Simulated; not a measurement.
`C[N](C)[SnH2][OH]` + `Cc1ccc(N(C)C)cc1` → `C[N](C)[SnH2][N](C)C` + `Cc1ccc(O)cc1`  (formal exchange of groups at the Sn–O bond)

Computed with an electronic-structure code on PBE0-D4/def2-TZVP structures; ΔE is electronic, products minus reactants. CCSD(T)/CBS is the MP2 limit (def2-TZVPP, def2-QZVPP) plus CCSD(T) − MP2 in def2-TZVPP, frozen cores. Functionals use def2-TZVPP. B3LYP here is the variant with VWN-RPA as its local correlation; programs differ in this. def2 core potentials past Kr. For Sn outer-core shells are correlated without core-valence functions, which leaves a few kJ/mol of doubt a bond. Each species was taken in one conformer, which may not be the lowest.

`C[N](C)[SnH2][OH]`:

Cartesian coordinates in Å:
```
C -0.695 -1.428 -0.665
N 0.021 -0.370 0.001
C 0.115 -0.562 1.427
Sn -0.038 1.511 -0.720
O 1.689 2.283 -0.183
H -1.731 -1.550 -0.308
H -0.187 -2.389 -0.509
H -0.733 -1.253 -1.744
H -0.867 -0.608 1.928
H 0.635 -1.503 1.650
H 0.693 0.243 1.889
H -0.177 1.362 -2.415
H -1.145 2.571 0.031
H 2.421 1.694 -0.383
```

`Cc1ccc(N(C)C)cc1`:

Z-matrix (Å, degrees):
```
C
C 1 1.498
H 1 1.092 2 111.3
H 1 1.092 2 111.4 3 120.5
H 1 1.095 2 111.4 3 -119.8
C 2 1.390 1 121.6 3 -153.9
C 2 1.390 1 121.7 3 26.9
C 6 1.383 2 122.1 1 -178.6
H 6 1.086 2 119.3 1 1.9
C 7 1.384 2 122.1 1 178.6
H 7 1.086 2 119.3 1 -1.9
C 8 1.403 6 121.0 2 0.5
H 8 1.081 6 118.6 2 -179.2
H 10 1.081 7 118.6 2 179.2
N 12 1.381 8 121.5 6 178.2
C 15 1.438 12 118.8 8 167.8
C 15 1.438 12 118.8 8 12.6
H 16 1.101 15 113.0 12 -60.8
H 16 1.089 15 109.1 12 178.8
H 16 1.093 15 111.0 12 60.7
H 17 1.089 15 109.1 12 -178.9
H 17 1.101 15 113.0 12 60.6
H 17 1.093 15 111.1 12 -60.8
```

`C[N](C)[SnH2][N](C)C`:

Cartesian coordinates in Å:
```
C 1.961 0.159 1.325
N 1.107 -0.956 1.007
C 1.765 -1.963 0.215
Sn -0.877 -0.656 0.850
N -1.140 0.884 -0.444
C -2.377 1.620 -0.441
C -0.561 0.763 -1.757
H 1.443 0.880 1.963
H 2.851 -0.184 1.873
H 2.316 0.704 0.435
H 2.623 -2.381 0.760
H 1.086 -2.790 -0.007
H 2.152 -1.579 -0.745
H -1.515 -2.156 0.316
H -1.517 -0.087 2.326
H -2.215 2.640 -0.817
H -2.771 1.710 0.576
H -3.164 1.168 -1.068
H -1.207 0.235 -2.480
H 0.393 0.230 -1.710
H -0.355 1.758 -2.177
```

`Cc1ccc(O)cc1`:

```xyz
16

C    -0.621   -2.272   -0.765
C    -0.224   -0.900   -0.312
C     0.922   -0.283   -0.813
C     1.299    0.985   -0.414
C     0.526    1.676    0.511
O     0.935    2.919    0.875
C    -0.618    1.082    1.024
C    -0.981   -0.192    0.612
H     0.193   -2.989   -0.629
H    -0.886   -2.281   -1.826
H    -1.484   -2.638   -0.206
H     1.537   -0.811   -1.535
H     2.192    1.456   -0.808
H     0.316    3.280    1.514
H    -1.228    1.613    1.749
H    -1.878   -0.643    1.023
```

```tsv
level	ΔE (kJ/mol)	difference from CCSD(T)/CBS
PBE-D4	56.8	1.7
r2SCAN-D4	58.1	3.0
PBE0-D4	55.9	0.8
B3LYP-D4	56.5	1.4
ωB97X-V	53.9	-1.2
ωB97M-V	54.1	-1.0
B2PLYP	58.4	3.3
PBE	56.5	1.4
r2SCAN	57.9	2.8
PBE0	55.8	0.7
B3LYP	56.3	1.2
HF/def2-TZVPP	48.2	-6.9
MP2/def2-TZVPP	60.5	5.4
SCS-MP2/def2-TZVPP	57.3	2.2
CCSD/def2-TZVPP	52.0	-3.1
CCSD(T)/def2-TZVPP	53.6	-1.5
HF/def2-QZVPP	48.8	-6.3
MP2/def2-QZVPP	61.6	6.5
SCS-MP2/def2-QZVPP	58.4	3.3
HF/CBS(def2)	48.9	-6.2
MP2/CBS(def2)	62.0	6.9
CCSD/CBS(def2)	53.5	-1.6
CCSD(T)/CBS	55.1	0
```

Largest T1 diagnostic among the species: 0.013.

In def2-TZVPP, CCSD(T) changes the Hartree–Fock value by +5.4 kJ/mol (the triples alone add +1.6 kJ/mol) and MP2 changes it by +12.3 kJ/mol.

CCSD(T)/CBS has its own doubt, a few kJ/mol and more with outer-core shells, so smaller differences from it don't rank the levels.

Wall times of runs on species here (14 to 23 atoms): PBE-D4/def2-TZVPP single point (4 runs), 1.8 to 10 s each on one NVIDIA H100 GPU, with 2 to 4 threads; B3LYP-D4/def2-TZVPP single point (4 runs), 2.4 to 11 s each on one NVIDIA H100 GPU, with 2 to 4 threads; wB97X-V/def2-TZVPP single point (4 runs), 2.2 to 15 s each on one NVIDIA H100 GPU, with 2 to 4 threads; MP2/def2-QZVPP single point (4 runs), 3.3 to 14 s each on one NVIDIA H100 GPU, with 2 to 4 threads; CCSD(T)/def2-TZVPP single point (4 runs), 4.5 to 73 s each on one NVIDIA H100 GPU, with 2 to 4 threads; PBE0-D4/def2-TZVP vibrational analysis, 3.9 min on one NVIDIA H100 GPU, with 2 threads. The processor was AMD EPYC 7R13. The hosts and some GPUs were shared, so the times are rough. The program was a development build.
